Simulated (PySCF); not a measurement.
F₆W, charge +1, doublet (typed; the unrestricted solution is spin-contaminated), at a GFN2-xTB geometry (such geometries of metal compounds can be far from the true shape) (the multiplicity is a formal guess) (core potentials on W).

PySCF was given this input:
```python
from pyscf import gto, scf

mol = gto.M(
    atom='''
W     0.000000    0.000000   -0.000000
F     1.117270   -0.458334   -1.402546
F    -1.117270    0.458334    1.402546
F    -1.174878    0.787987   -1.193413
F    -0.892674   -1.610746   -0.184734
F     0.892674    1.610746    0.184734
F     1.174878   -0.787987    1.193413
''',
    basis='def2-svp',
    ecp={'W': 'def2-svp'},
    charge=1,
    spin=1,
    verbose=4,
    symmetry=True,
)

mf = scf.UHF(mol)
mf = mf.density_fit(auxbasis='def2-universal-jkfit')
mf.kernel()
mf.analyze()
```

What HOMO energy does PySCF with DF-HF/def2-SVP give?

-21.55 eV

Give the number of basis functions at the level DF-HF/def2-SVP.

116

What is the computed nuclear repulsion energy (DF-HF/def2-SVP)?

447.4045 Eh

What total energy does DF-HF/def2-SVP give?

-662.093353 Ha

Give the <S^2> at the level DF-HF/def2-SVP.

0.865

These values belong to the state on which the SCF converged, which isn't shown to be the lowest.
